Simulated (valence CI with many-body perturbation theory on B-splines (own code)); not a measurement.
Ladder of approximations for Sg65+

Calculated by configuration interaction combined with many-body perturbation theory (CI+MBPT): five valence electrons over a frozen Dirac-Fock core [Kr], radial functions for each j: 7 s, 7 p, 8 d, 6 f, 4 g, 1 h, with the one-electron correlation potential Σ1 (screened to all orders), the two-electron term Σ2, the three-electron term Σ3, Breit, model QED; selected single and double excitations, second order for the rest (own B-spline code, finite nucleus).

The last digits are not significant, and no measured levels were compared; by estimate large intervals hold to a few tenths of a per cent, small ones and those within an open d or f shell to about a per cent. The list stops below the first excitations out of the core. Only levels of the ground parity were solved; by the run's estimate the other parity begins above the list, which can be wrong where configurations are misplaced.

Each rung adds one term. CI alone is the Dirac-Coulomb CI over the frozen core; QED comes last and gives the full result, which names the levels. Energies are above (4d3/2^4 4d5/2) J=5/2 on the same rung, in cm⁻¹.

Levels are named by their leading jj configuration (3d3/2^4 stands for four electrons in 3d with j = 3/2), which in mixed levels can hold well under half, so a name can repeat and another be missing. Letters in brackets count levels of one name in rising energy.

```
                      Level  CI alone     + Σ1     + Σ2     + Σ3  + Breit     Full
(4d3/2^3 4d5/2^2) J=5/2 [a]    892073   894219   898084   898996   884952   887007
(4d3/2^3 4d5/2^2) J=7/2 [a]    955095   957248   958770   958703   942674   944724
(4d3/2^3 4d5/2^2) J=3/2 [a]    961556   963704   966903   966489   952992   955042
   (4d3/2^3 4d5/2^2) J=11/2    972652   974821   974355   974163   953806   955857
    (4d3/2^3 4d5/2^2) J=9/2    998288  1000460  1000080   999632   981747   983802
(4d3/2^3 4d5/2^2) J=5/2 [b]   1016730  1018900  1019630  1018910  1003010  1005070
(4d3/2^3 4d5/2^2) J=7/2 [b]   1038910  1041080  1040460  1039030  1022750  1024800
    (4d3/2^3 4d5/2^2) J=1/2   1042050  1044240  1045220  1044090  1030010  1032080
(4d3/2^3 4d5/2^2) J=3/2 [b]   1135380  1137560  1139850  1137510  1124440  1126510
    (4d3/2^2 4d5/2^3) J=5/2   1835560  1839850  1847220  1847860  1819930  1824030
    (4d3/2^2 4d5/2^3) J=7/2   1890230  1894530  1899290  1899270  1869070  1873180
```

Problem. How does the ionisation energy move along the ladder, and which term matters most?

Solution. CI alone 4534.5, + Σ1 4537.4, + Σ2 4541.6, + Σ3 4541.5, + Breit 4538.5, + QED 4538.6 eV. The largest step is Σ2, 4.2 eV. NIST lists 4540 ± 30 eV (theoretical).

The calculation behind this took 2.8 min (wall time) on one thread of Arm Neoverse V1. The host was shared with other jobs.
